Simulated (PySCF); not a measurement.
Screening by computed properties: pick the candidate that meets the target.

Each SMILES stands for a single optimised conformer of the isolated species, non-relativistic unless stated. Electronic properties by PySCF.

Dipoles, sizes and rotational constants follow the conformer. The torsions of the flexible species, by atom-mapped SMILES:
- `[CH3:1][CH:2]([CH3:3])[As:4]([CH3:5])[CH3:6]`: C1–C2–As4–C5 -69°
- `[SiH3:1][O:2][Si@@H:3]([Cl:4])[CH2:5][CH:6]1[CH2:7][CH2:8]1`: Si1–O2–Si3–Cl4 -15°, O2–Si3–C5–C6 -179°, Si3–C5–C6–C7 -155°
- `[CH3:1][C:2](=[S:3])[CH2:4][SH:5]`: C1–C2–C4–S5 74°, H–S5–C4–C2 62°

(1) Wanted: electronic spatial extent ⟨r²⟩ about the centre of nuclear charge between 500 bohr² and 900 bohr² (CAM-B3LYP/def2-SVPD) and HOMO energy above -9.3 eV (CAM-B3LYP/def2-SVPD), at PBE0-D3(BJ)/def2-SVP geometries. Which candidate meets both?
A. `C(C)([As](C)C)C`
B. `C1C(C1)C[Si@@H](O[SiH3])Cl`
C. `BC#CCCl`
D. `C[O+](C)C`
E. `CC(=S)CS`

(2) Wanted: lowest singlet excitation between 3 eV and 8 eV (TDDFT CAM-B3LYP/def2-SVPD) and vertical ionisation energy below 8.6 eV (ΔSCF CAM-B3LYP/def2-SVPD), at PBE0-D3(BJ)/def2-SVP geometries. Which candidate meets both?
A. `BC#CCCl`
B. `C[O+](C)C`
C. `C(C)([As](C)C)C`
D. `CC(=S)CS`
E. `C1C(C1)C[Si@@H](O[SiH3])Cl`

(3) Wanted: static isotropic polarisability below 75 au (CAM-B3LYP/def2-SVPD) and HOMO–LUMO gap above 9.6 eV (CAM-B3LYP/def2-SVPD), at PBE0-D3(BJ)/def2-SVP geometries. Which candidate meets both?
A. `CC(=S)CS`
B. `C(C)([As](C)C)C`
C. `BC#CCCl`
D. `C[O+](C)C`
E. `C1C(C1)C[Si@@H](O[SiH3])Cl`

Results:

(1) E. Computed values:
| species | electronic spatial extent ⟨r²⟩ about the centre of nuclear charge | HOMO energy |
| --- | --- | --- |
| C[O+](C)C | 309 bohr² | -16.51 eV |
| BC#CCCl | 767 bohr² | -9.37 eV |
| CC(=S)CS | 792 bohr² | -7.91 eV |
| C(C)([As](C)C)C | 986 bohr² | -7.69 eV |
| C1C(C1)C[Si@@H](O[SiH3])Cl | 2291 bohr² | -9.16 eV |

(2) C. Computed values:
```csv
species,lowest singlet excitation,vertical ionisation energy
CC(=S)CS,2.50 eV,8.70 eV
BC#CCCl,3.95 eV,10.25 eV
C(C)([As](C)C)C,6.35 eV,8.44 eV
C1C(C1)C[Si@@H](O[SiH3])Cl,7.34 eV,9.81 eV
C[O+](C)C,8.91 eV,17.54 eV
```

(3) D. Computed values:
```
                   species  static isotropic polarisability  HOMO–LUMO gap
                 C[O+](C)C                          39.1 au       12.88 eV
                   BC#CCCl                          68.8 au        8.05 eV
                  CC(=S)CS                          80.7 au        6.68 eV
           C(C)([As](C)C)C                          95.7 au        9.06 eV
C1C(C1)C[Si@@H](O[SiH3])Cl                         111.9 au       10.06 eV
```

Run times: 5 timed runs behind this (TDDFT CAM-B3LYP/def2-SVPD; inputs of 9 to 19 atoms) took 42 s to 6.7 min of wall time each (median 2 min), on one thread of Arm Neoverse V1 or Intel Xeon 6975P-C (where recorded). Some hosts were shared with other jobs, which can slow a run.
